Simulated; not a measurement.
def2 core potentials replace the inner electrons of Sn.

Species: C10H25N3Sn, SMILES `C(C[CH2][Sn]([N](C)C)([N](C)C)[N](C)C)=C` (charge 0, multiplicity 1).

The numbers are results of PBE0-D3(BJ)/def2-SVP, not measurements. No frequencies were computed at this level.

Input:
```yaml
crystal:
  periodic: [false, false, false]
  atoms:
    - { symbol: C, position_ang: [4.423389, -1.994146, -1.511359] }
    - { symbol: C, position_ang: [3.300843, -2.290551, -0.883936] }
    - { symbol: C, position_ang: [2.029016, -1.51008, -1.008706] }
    - { symbol: C, position_ang: [1.702505, -0.870554, 0.330607] }
    - { symbol: Sn, position_ang: [-0.297955, 0.213569, 0.294318] }
    - { symbol: N, position_ang: [-0.978233, 0.440269, 2.341225] }
    - { symbol: C, position_ang: [-2.271503, 1.05481, 2.513041] }
    - { symbol: C, position_ang: [-0.027583, 0.976882, 3.284593] }
    - { symbol: N, position_ang: [-1.559142, -1.148332, -0.708101] }
    - { symbol: C, position_ang: [-2.814282, -0.653632, -1.228787] }
    - { symbol: C, position_ang: [-1.755357, -2.41385, -0.040339] }
    - { symbol: N, position_ang: [-0.533763, 1.952815, -0.994969] }
    - { symbol: C, position_ang: [-0.031563, 1.756392, -2.334014] }
    - { symbol: C, position_ang: [-0.06638, 3.206425, -0.455623] }
    - { symbol: H, position_ang: [4.489142, -1.158949, -2.18989] }
    - { symbol: H, position_ang: [5.320895, -2.575951, -1.385694] }
    - { symbol: H, position_ang: [3.260532, -3.132843, -0.204857] }
    - { symbol: H, position_ang: [1.217604, -2.177691, -1.305441] }
    - { symbol: H, position_ang: [2.13956, -0.74544, -1.77818] }
    - { symbol: H, position_ang: [1.632965, -1.62262, 1.114459] }
    - { symbol: H, position_ang: [2.473395, -0.152966, 0.60929] }
    - { symbol: H, position_ang: [-2.243149, 2.149792, 2.442116] }
    - { symbol: H, position_ang: [-2.961525, 0.672503, 1.763163] }
    - { symbol: H, position_ang: [-2.655888, 0.790985, 3.502893] }
    - { symbol: H, position_ang: [0.05096, 2.070679, 3.246437] }
    - { symbol: H, position_ang: [-0.345595, 0.698356, 4.293475] }
    - { symbol: H, position_ang: [0.954201, 0.543082, 3.103306] }
    - { symbol: H, position_ang: [-2.672554, 0.345041, -1.634496] }
    - { symbol: H, position_ang: [-3.142603, -1.318389, -2.033293] }
    - { symbol: H, position_ang: [-3.606746, -0.625293, -0.471076] }
    - { symbol: H, position_ang: [-2.114522, -3.142302, -0.772357] }
    - { symbol: H, position_ang: [-2.487561, -2.359166, 0.773461] }
    - { symbol: H, position_ang: [-0.811229, -2.769985, 0.366178] }
    - { symbol: H, position_ang: [-0.469037, 2.52085, -2.9828] }
    - { symbol: H, position_ang: [-0.335629, 0.777604, -2.697262] }
    - { symbol: H, position_ang: [1.060178, 1.843575, -2.40142] }
    - { symbol: H, position_ang: [1.027229, 3.304074, -0.465281] }
    - { symbol: H, position_ang: [-0.47944, 4.021043, -1.057383] }
    - { symbol: H, position_ang: [-0.421175, 3.323593, 0.566805] }
basis:
  gaussian: { orbitals: def2-svp }
hamiltonian:
  xc: pbe0
  dispersion: d3bj
relax:
  max_steps: 150
```

Output:

```
[...]
mean field -21048.61563261 eV, -773.5223572342 hartree, gradient 2.0e-5 eV, S^2 0.000000; 0 other end points of the search recorded, 0 dependent functions left out
reference -21048.61567759 eV, -773.5223588873 hartree; 64, 64 occupied and 269, 269 virtual orbitals, 3900 factors
relax step   4: F+E_penalty+E_count = -21049.65987840 eV  Δ(F+E_penalty+E_count) = -1.959e-2 eV  max|allowed force component| = 1.534e-1 eV/Å  Δτ_max = 0.0702 Å  (31 SCF iters, accepted)
these checks for a lower state are left out or cut short: starts, cluster_reference, orbital_swaps, neighbouring_geometries, increment
3900 factors; integrals over basis functions are off by at most 3.8e-4 eV
mean field -21048.59828618 eV, -773.5217197649 hartree, gradient 2.5e-5 eV, S^2 0.000000; 0 other end points of the search recorded, 0 dependent functions left out
reference -21048.59833098 eV, -773.5217214111 hartree; 64, 64 occupied and 269, 269 virtual orbitals, 3900 factors
relax step   5: F+E_penalty+E_count = -21049.65044730 eV  Δ(F+E_penalty+E_count) = +9.431e-3 eV  max|allowed force component| = 3.313e-1 eV/Å  Δτ_max = 0.2000 Å  (30 SCF iters, rejected (line search))
these checks for a lower state are left out or cut short: starts, cluster_reference, orbital_swaps, neighbouring_geometries, increment
3900 factors; integrals over basis functions are off by at most 3.8e-4 eV
mean field -21048.62991624 eV, -773.5228821482 hartree, gradient 2.5e-5 eV, S^2 0.000000; 0 other end points of the search recorded, 0 dependent functions left out
reference -21048.62996116 eV, -773.5228837989 hartree; 64, 64 occupied and 269, 269 virtual orbitals, 3900 factors
relax step   6: F+E_penalty+E_count = -21049.67574338 eV  Δ(F+E_penalty+E_count) = -1.586e-2 eV  max|allowed force component| = 8.399e-2 eV/Å  Δτ_max = 0.0964 Å  (30 SCF iters, accepted)
these checks for a lower state are left out or cut short: starts, cluster_reference, orbital_swaps, neighbouring_geometries, increment
3900 factors; integrals over basis functions are off by at most 3.8e-4 eV
mean field -21048.63152090 eV, -773.5229411183 hartree, gradient 1.6e-5 eV, S^2 0.000000; 0 other end points of the search recorded, 0 dependent functions left out
reference -21048.63156579 eV, -773.5229427679 hartree; 64, 64 occupied and 269, 269 virtual orbitals, 3900 factors
relax step   7: F+E_penalty+E_count = -21049.67907142 eV  Δ(F+E_penalty+E_count) = -3.328e-3 eV  max|allowed force component| = 8.300e-2 eV/Å  Δτ_max = 0.0549 Å  (30 SCF iters, accepted)
these checks for a lower state are left out or cut short: starts, cluster_reference, orbital_swaps, neighbouring_geometries, increment
3900 factors; integrals over basis functions are off by at most 3.8e-4 eV
mean field evaluation 64: about -21048.5009 eV, gradient 2.0e-1 eV
mean field -21048.63121013 eV, -773.5229296976 hartree, gradient 1.0e-5 eV, S^2 0.000000; 0 other end points of the search recorded, 0 dependent functions left out
reference -21048.63125519 eV, -773.5229313535 hartree; 64, 64 occupied and 269, 269 virtual orbitals, 3900 factors
relax step   8: F+E_penalty+E_count = -21049.67428122 eV  Δ(F+E_penalty+E_count) = +4.790e-3 eV  max|allowed force component| = 1.446e-1 eV/Å  Δτ_max = 0.1500 Å  (30 SCF iters, rejected (line search))
these checks for a lower state are left out or cut short: starts, cluster_reference, orbital_swaps, neighbouring_geometries, increment
3900 factors; integrals over basis functions are off by at most 3.8e-4 eV
mean field -21048.63777470 eV, -773.5231709412 hartree, gradient 1.7e-5 eV, S^2 0.000000; 0 other end points of the search recorded, 0 dependent functions left out
reference -21048.63781966 eV, -773.5231725935 hartree; 64, 64 occupied and 269, 269 virtual orbitals, 3900 factors
relax step   9: F+E_penalty+E_count = -21049.68341696 eV  Δ(F+E_penalty+E_count) = -4.346e-3 eV  max|allowed force component| = 3.956e-2 eV/Å  Δτ_max = 0.0732 Å  (31 SCF iters, accepted)
these checks for a lower state are left out or cut short: starts, cluster_reference, orbital_swaps, neighbouring_geometries, increment
3900 factors; integrals over basis functions are off by at most 3.8e-4 eV
mean field -21048.63889406 eV, -773.5232120768 hartree, gradient 1.6e-5 eV, S^2 0.000000; 0 other end points of the search recorded, 0 dependent functions left out
reference -21048.63893906 eV, -773.5232137305 hartree; 64, 64 occupied and 269, 269 virtual orbitals, 3900 factors
relax step  10: F+E_penalty+E_count = -21049.68405657 eV  Δ(F+E_penalty+E_count) = -6.396e-4 eV  max|allowed force component| = 2.211e-2 eV/Å  Δτ_max = 0.0307 Å  (32 SCF iters, accepted)
these checks for a lower state are left out or cut short: starts, cluster_reference, orbital_swaps, neighbouring_geometries, increment
3900 factors; integrals over basis functions are off by at most 3.8e-4 eV
mean field -21048.63935782 eV, -773.5232291197 hartree, gradient 1.1e-5 eV, S^2 0.000000; 0 other end points of the search recorded, 0 dependent functions left out
reference -21048.63940284 eV, -773.5232307740 hartree; 64, 64 occupied and 269, 269 virtual orbitals, 3900 factors
relax step  11: F+E_penalty+E_count = -21049.68448728 eV  Δ(F+E_penalty+E_count) = -4.307e-4 eV  max|allowed force component| = 9.401e-3 eV/Å  Δτ_max = 0.0156 Å  (26 SCF iters, accepted)
these checks for a lower state are left out or cut short: starts, cluster_reference, orbital_swaps, neighbouring_geometries, increment
3900 factors; integrals over basis functions are off by at most 3.8e-4 eV
mean field evaluation 96: about -21048.6397 eV, gradient 1.5e-5 eV
mean field -21048.63969419 eV, -773.5232414812 hartree, gradient 1.5e-5 eV, S^2 0.000000; 0 other end points of the search recorded, 0 dependent functions left out
reference -21048.63973923 eV, -773.5232431361 hartree; 64, 64 occupied and 269, 269 virtual orbitals, 3900 factors
relax step  12: F+E_penalty+E_count = -21049.68478053 eV  Δ(F+E_penalty+E_count) = -2.932e-4 eV  max|allowed force component| = 9.297e-3 eV/Å  Δτ_max = 0.0278 Å  (32 SCF iters, accepted)
these checks for a lower state are left out or cut short: starts, cluster_reference, orbital_swaps, neighbouring_geometries, increment
3900 factors; integrals over basis functions are off by at most 3.8e-4 eV
mean field -21048.63984562 eV, -773.5232470461 hartree, gradient 2.5e-5 eV, S^2 0.000000; 0 other end points of the search recorded, 0 dependent functions left out
reference -21048.63989067 eV, -773.5232487014 hartree; 64, 64 occupied and 269, 269 virtual orbitals, 3900 factors
relax step  13: F+E_penalty+E_count = -21049.68491958 eV  Δ(F+E_penalty+E_count) = -1.391e-4 eV  max|allowed force component| = 1.230e-2 eV/Å  Δτ_max = 0.0218 Å  (25 SCF iters, accepted)
these checks for a lower state are left out or cut short: starts, cluster_reference, orbital_swaps, neighbouring_geometries, increment
3900 factors; integrals over basis functions are off by at most 3.8e-4 eV
mean field -21048.64003201 eV, -773.5232538958 hartree, gradient 1.5e-5 eV, S^2 0.000000; 0 other end points of the search recorded, 0 dependent functions left out
reference -21048.64007707 eV, -773.5232555516 hartree; 64, 64 occupied and 269, 269 virtual orbitals, 3900 factors
relax step  14: F+E_penalty+E_count = -21049.68508463 eV  Δ(F+E_penalty+E_count) = -1.651e-4 eV  max|allowed force component| = 1.502e-2 eV/Å  Δτ_max = 0.0337 Å  (32 SCF iters, accepted)
these checks for a lower state are left out or cut short: starts, cluster_reference, orbital_swaps, neighbouring_geometries, increment
3900 factors; integrals over basis functions are off by at most 3.8e-4 eV
mean field -21048.64012956 eV, -773.5232574808 hartree, gradient 2.3e-5 eV, S^2 0.000000; 0 other end points of the search recorded, 0 dependent functions left out
reference -21048.64017462 eV, -773.5232591367 hartree; 64, 64 occupied and 269, 269 virtual orbitals, 3900 factors
relax step  15: F+E_penalty+E_count = -21049.68518216 eV  Δ(F+E_penalty+E_count) = -9.752e-5 eV  max|allowed force component| = 2.149e-2 eV/Å  Δτ_max = 0.0227 Å  (25 SCF iters, accepted)
these checks for a lower state are left out or cut short: starts, cluster_reference, orbital_swaps, neighbouring_geometries, increment
3900 factors; integrals over basis functions are off by at most 3.8e-4 eV
mean field -21048.64018457 eV, -773.5232595022 hartree, gradient 1.5e-5 eV, S^2 0.000000; 0 other end points of the search recorded, 0 dependent functions left out
reference -21048.64022964 eV, -773.5232611583 hartree; 64, 64 occupied and 269, 269 virtual orbitals, 3900 factors
relax step  16: F+E_penalty+E_count = -21049.68523745 eV  Δ(F+E_penalty+E_count) = -5.529e-5 eV  max|allowed force component| = 1.865e-2 eV/Å  Δτ_max = 0.0241 Å  (32 SCF iters, accepted)
these checks for a lower state are left out or cut short: starts, cluster_reference, orbital_swaps, neighbouring_geometries, increment
3900 factors; integrals over basis functions are off by at most 3.8e-4 eV
mean field evaluation 128: about -21048.6402 eV, gradient 1.0e-5 eV
mean field -21048.64020697 eV, -773.5232603253 hartree, gradient 1.0e-5 eV, S^2 0.000000; 0 other end points of the search recorded, 0 dependent functions left out
reference -21048.64025203 eV, -773.5232619813 hartree; 64, 64 occupied and 269, 269 virtual orbitals, 3900 factors
relax step  17: F+E_penalty+E_count = -21049.68529404 eV  Δ(F+E_penalty+E_count) = -5.660e-5 eV  max|allowed force component| = 8.298e-3 eV/Å  Δτ_max = 0.0154 Å  (25 SCF iters, accepted)
3900 factors; integrals over basis functions are off by at most 3.8e-4 eV
mean field -21048.64020697 eV, -773.5232603253 hartree, gradient 1.0e-5 eV, S^2 0.000000; 1 other end points of the search recorded, 0 dependent functions left out
reference -21048.64025203 eV, -773.5232619813 hartree; 64, 64 occupied and 269, 269 virtual orbitals, 3900 factors
Total energy: -21049.68533911 eV, -773.5616682230 hartree
Atom 0 at     4.447327    -1.968013    -1.466156 Å, force    -0.005913    -0.002508     0.005476 eV/Å
Atom 1 at     3.297337    -2.290108    -0.872095 Å, force     0.008298     0.001664    -0.002285 eV/Å
Atom 2 at     2.031895    -1.493468    -0.948253 Å, force    -0.000991    -0.000406    -0.002029 eV/Å
Atom 3 at     1.583998    -0.987064     0.424884 Å, force     0.003483    -0.002699     0.002154 eV/Å
Atom 4 at    -0.267488     0.105286     0.325597 Å, force    -0.000832     0.001038     0.001510 eV/Å
Atom 5 at    -0.830793     0.712123     2.185220 Å, force     0.003817     0.002658    -0.000570 eV/Å
Atom 6 at    -2.192390     1.098603     2.430207 Å, force    -0.005734    -0.000161     0.001052 eV/Å
Atom 7 at     0.115059     1.210546     3.142685 Å, force    -0.002067    -0.001086     0.000865 eV/Å
Atom 8 at    -1.671903    -1.081798    -0.533875 Å, force     0.001835    -0.000385     0.000791 eV/Å
Atom 9 at    -2.842102    -0.521252    -1.150696 Å, force    -0.002808     0.001120    -0.001313 eV/Å
Atom 10 at    -1.788305    -2.467835    -0.180457 Å, force     0.001104    -0.002002     0.001541 eV/Å
Atom 11 at    -0.325973     1.743475    -0.890212 Å, force     0.000186    -0.003763     0.001525 eV/Å
Atom 12 at    -0.013940     1.625247    -2.287024 Å, force    -0.000037    -0.000455    -0.003674 eV/Å
Atom 13 at    -0.155359     3.060511    -0.345192 Å, force     0.000431     0.003297     0.001780 eV/Å
Atom 14 at     4.536338    -1.069102    -2.085779 Å, force    -0.002749    -0.005808     0.000881 eV/Å
Atom 15 at     5.340623    -2.589202    -1.360350 Å, force     0.000889     0.002426     0.000020 eV/Å
Atom 16 at     3.253977    -3.197559    -0.254232 Å, force    -0.001660     0.005377    -0.007780 eV/Å
Atom 17 at     1.232541    -2.117818    -1.387365 Å, force     0.003884     0.002385     0.002632 eV/Å
Atom 18 at     2.173746    -0.647667    -1.641691 Å, force    -0.001582    -0.002241     0.004069 eV/Å
Atom 19 at     1.437384    -1.820954     1.131219 Å, force     0.000059     0.004688    -0.002276 eV/Å
Atom 20 at     2.349833    -0.329630     0.865799 Å, force    -0.003288    -0.002585    -0.001374 eV/Å
Atom 21 at    -2.359630     2.197188     2.384045 Å, force     0.001373    -0.002245    -0.000021 eV/Å
Atom 22 at    -2.866778     0.631583     1.695080 Å, force     0.002193     0.001547     0.002187 eV/Å
Atom 23 at    -2.526770     0.766017     3.433646 Å, force     0.000122     0.000771    -0.002574 eV/Å
Atom 24 at     0.172198     2.321186     3.177840 Å, force    -0.000640    -0.002020    -0.000277 eV/Å
Atom 25 at    -0.137454     0.874172     4.168693 Å, force     0.001218     0.000885    -0.000568 eV/Å
Atom 26 at     1.130412     0.839849     2.927171 Å, force    -0.000824     0.000295    -0.001034 eV/Å
Atom 27 at    -2.681638     0.545785    -1.369710 Å, force     0.000273     0.000007    -0.000505 eV/Å
Atom 28 at    -3.075969    -1.029150    -2.108456 Å, force     0.000323     0.000637    -0.000190 eV/Å
Atom 29 at    -3.751641    -0.603053    -0.516288 Å, force     0.000410    -0.001083     0.000876 eV/Å
Atom 30 at    -2.005341    -3.094330    -1.069455 Å, force     0.000232     0.000254     0.000204 eV/Å
Atom 31 at    -2.595427    -2.669279     0.556817 Å, force    -0.000810     0.001132    -0.000323 eV/Å
Atom 32 at    -0.849805    -2.846945     0.256439 Å, force    -0.000529     0.000182    -0.001219 eV/Å
Atom 33 at    -0.638387     2.310808    -2.895103 Å, force     0.000593    -0.000535     0.000633 eV/Å
Atom 34 at    -0.217785     0.603542    -2.646620 Å, force     0.000176     0.001207     0.000565 eV/Å
Atom 35 at     1.045551     1.862741    -2.530591 Å, force    -0.000039     0.000313     0.000725 eV/Å
Atom 36 at     0.882609     3.450374    -0.435267 Å, force     0.000045    -0.001413    -0.000840 eV/Å
Atom 37 at    -0.814452     3.792764    -0.853950 Å, force    -0.000290    -0.000711    -0.000932 eV/Å
Atom 38 at    -0.421498     3.072026     0.723578 Å, force    -0.000148     0.000223     0.000296 eV/Å
Dipole moment:     0.150798    -0.044916     0.070544 e Å
```

Cost: very roughly 25 core-minutes.
